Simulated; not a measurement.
The numbers below are computed, except where a source is named.
Sb II, 50 electrons, occupied as [Kr] 4d10 5s2 5p2.

Level of theory: Dirac Kohn-Sham, PBE, spin-unpolarised, spherical densities, point nucleus; open shells are shared between the two j in proportion to 2j + 1; speed of light set to 411.108 atomic units (3 times the physical value, a model run) (a radial shooting solver on a logarithmic mesh with Libxc functionals).

Energy parts (hartree):
total: -6332.64719
kinetic: 6365.62596
electron-nucleus: -15066.37474
Hartree: 2534.05041
exchange-correlation: -165.94883

Orbitals (lengths in bohr, moments of r in powers of bohr; <r^-3> diverges for s and p1/2):
| orbital | occ. | eigenvalue (hartree) | <r^-3> |
|---|---|---|---|
| 1s1/2 | 2 | -1076.584 | - |
| 2s1/2 | 2 | -160.6550 | - |
| 2p1/2 | 2 | -150.5209 | - |
| 2p3/2 | 4 | -149.5688 | 4353 |
| 3s1/2 | 2 | -31.66485 | - |
| 3p1/2 | 2 | -27.46496 | - |
| 3p3/2 | 4 | -27.29047 | 802.1 |
| 3d3/2 | 4 | -19.53702 | 128.6 |
| 3d5/2 | 6 | -19.49753 | 127.6 |
| 4s1/2 | 2 | -5.41712 | - |
| 4p1/2 | 2 | -3.99607 | - |
| 4p3/2 | 4 | -3.96393 | 148.0 |
| 4d3/2 | 4 | -1.60190 | 17.02 |
| 4d5/2 | 6 | -1.59676 | 16.86 |
| 5s1/2 | 2 | -0.72338 | - |
| 5p1/2 | 0.666667 | -0.44347 | - |
| 5p3/2 | 1.33333 | -0.44070 | 12.80 |

The highest occupied level is 5p3/2 at -11.992 eV. The density falls to 0.001 e/bohr^3 at r = 4.31 bohr.

Cost: the run behind this took 0.14 s of wall time on one thread (processor not recorded).
